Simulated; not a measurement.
Results of a calculation; reference values are marked as such.
The curium ion Cm6+, 90 electrons, occupied as [Rn] 5f4. Level of theory: non-relativistic Kohn-Sham, PBE, spin-polarised, spherical densities, point nucleus; open shells are filled with parallel spins first (spin-orbit coupling, left out, can overturn this in heavy ions); relativity is left out, which matters for an element this heavy (a radial shooting solver on a logarithmic mesh with Libxc functionals).

Radial electron density D(r) = 4 pi r^2 rho(r):

r (bohr)   D(r) (e/bohr)    spin D(r)
0.000705           3.489  -0.00000167
0.0008207          4.624  -0.00000221
0.0009478          6.019  -0.00000288
0.001103           7.917  -0.00000379
0.001274           10.22  -0.00000489
0.001484           13.30  -0.00000637
0.001713           16.98  -0.00000814
0.001995           21.80   -0.0000105
0.002303           27.41   -0.0000132
0.002682           34.55   -0.0000167
0.003097           42.56   -0.0000207
0.003605           52.35   -0.0000257
0.004197           63.37   -0.0000315
0.004847           74.70   -0.0000379
0.005643           87.08   -0.0000457
0.006517           98.54   -0.0000543
0.007587           109.4   -0.0000652
0.008762           117.6   -0.0000784
0.0102             123.1   -0.0000978
0.01178            124.9    -0.000125
0.01371            123.5    -0.000171
0.01584            120.1    -0.000239
0.01844            116.8    -0.000354
0.02129            116.6    -0.000522
0.02479            122.3    -0.000780
0.02886            134.8     -0.00113
0.03333            151.1     -0.00149
0.0388             168.3     -0.00167
0.04481            178.6     -0.00103
0.05217            179.0      0.00216
0.06024            170.4       0.0110
0.07013            159.1       0.0336
0.081              155.0       0.0791
0.09429            161.9        0.171
0.1089             173.1        0.319
0.1268             175.8        0.552
0.1476             160.5        0.853
0.1704             136.3         1.15
0.1984             119.2         1.36
0.2292             121.2         1.35
0.2668             132.0         1.04
0.3081             130.0        0.545
0.3587             105.6       0.0743
0.4142             73.42       0.0252
0.4822             50.12        0.665
0.5569             43.93         1.90
0.6483             44.14         3.45
0.7488             40.12         4.56
0.8717             30.27         4.91
1.015              20.55         4.37
1.172              14.95         3.33
1.364              11.78         2.10
1.576              9.082         1.11
1.834              5.790        0.441
2.118              2.993        0.131
2.466              1.129       0.0197
2.848             0.3353     -0.00128
3.316            0.06544     -0.00161
3.829           0.009471    -0.000412
4.458          0.0007764   -0.0000495

D(r) has 5 maxima, at r = 0.0119, 0.0485, 0.121, 0.284, 0.633 bohr, and minima at 0.0200, 0.0797, 0.210, 0.570 bohr, inside which lie 1.90, 11.41, 31.09, 62.72 electrons.

Cost: the calculation behind this needed 0.29 s of wall time on one thread (processor not recorded).
